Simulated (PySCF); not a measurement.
How methods differ on the ionisation energy of Ra

Ra [Rn] 7s2 (1S) → Ra⁺ [Rn] 7s1 (2S), as a difference of total energies. Calculation: PySCF 2.14, in aug-cc-pwCVTZ-X2C (12s11p9d5f, 125 functions); the spin-free X2C one-electron Hamiltonian (Gaussian nucleus). Correlated levels: valence and next inner shell: [Xe] 4f14 5d10 frozen. The calculations carry no spin-orbit coupling.

Order these methods by the ionisation energy they give, lowest first.
A. UHF
B. CCSD (valence and next inner shell)
C. CCSD(T) (valence and next inner shell)
D. SCS-MP2 (valence and next inner shell)

A (4.327 eV), B (5.113 eV), D (5.147 eV), C (5.193 eV).

Errors of the correlated levels include the incompleteness of this basis and the frozen core.

For comparison: 5.278 eV (measured; NIST Atomic Spectra Database, ionization energies).
